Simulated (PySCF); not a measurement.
# Two-dimensional NMR puzzle

Compound of formula C6H6BBrO2. Correlations simulated from computed shifts and the bond graph:

HSQC (one-bond C–H):
```
  δH     δC
8.08  142.5
7.56  136.8
```

COSY cross peaks (H two or three bonds apart, from the bond graph; peaks can be absent where the dihedral angle is near 90°):
```
  δH    δH
8.08  7.56
```

HMBC (two and three bonds, from the bond graph):
```
  δH                          δC
8.08  146.9, 142.5, 136.8, 133.4
7.56  146.9, 142.5, 136.8, 133.4
```

Carbons without hydrogens: δ 146.9, 133.4.

PySCF 2.14.0 with density-fitted response routines calculation with geometry: PBE0-D3(BJ)/def2-SVP and σ from GIAO-PBE0/pcSseg-1; no relativistic terms, no solvent model, rapidly exchanging positions averaged, one computed conformer.

Scale: ¹H, ¹³C vs TMS (reference shieldings calculated alike).

Exchangeable hydrogens are left out of these lists.

Question: Assemble the structure.

Answer: 4-bromophenylboronic acid.

Atoms are numbered as in `[OH:1][B:2]([OH:3])[c:4]1[cH:5][cH:6][c:7]([Br:8])[cH:9][cH:10]1`; H(Xn) means a hydrogen on atom n.

1. δC 146.9 is C7, an aromatic carbon bearing bromine.
2. δC 142.5 is C5/C10, an aromatic CH (δH 8.08).
3. δC 136.8 is C6/C9, an aromatic CH (δH 7.56).
4. δC 133.4 is C4, a substituted aromatic carbon.
5. HMBC from δH 8.08 reaches the proton-free carbons C7, C4.
6. HMBC from δH 7.56 reaches the proton-free carbons C7, C4.
7. COSY links 8.08–7.56.

The data come from this structure; uniqueness wasn't tested.

Spin–orbit coupling is missing: it shields a carbon bonded to bromine, so the measured shift of such a carbon is lower than the computed one. Exchangeable OH/NH protons stand at their gas-phase positions; hydrogen bonding in a real sample shifts them, mostly to higher δ. A carbon bonded to boron is broadened by the quadrupolar boron nucleus and is often missing from a measured spectrum. Shifts are as computed. Against solution values, carbons near 30 ppm lie about +2 ppm off and those near 130 ppm about +5 ppm; carbons on Br a further +13 ppm. Of 1211 compounds with measured shifts, 218 miss one by over three times the rms of a fit or turn the order of signals round; such compounds aren't used in these exercises.

The PBE0/pcSseg-1 NMR shielding run behind this (16 atoms in its input) took 22 s on one thread of AMD EPYC 9R45, with a peak memory of 1.2 GiB. The host was shared, so the time is rough.
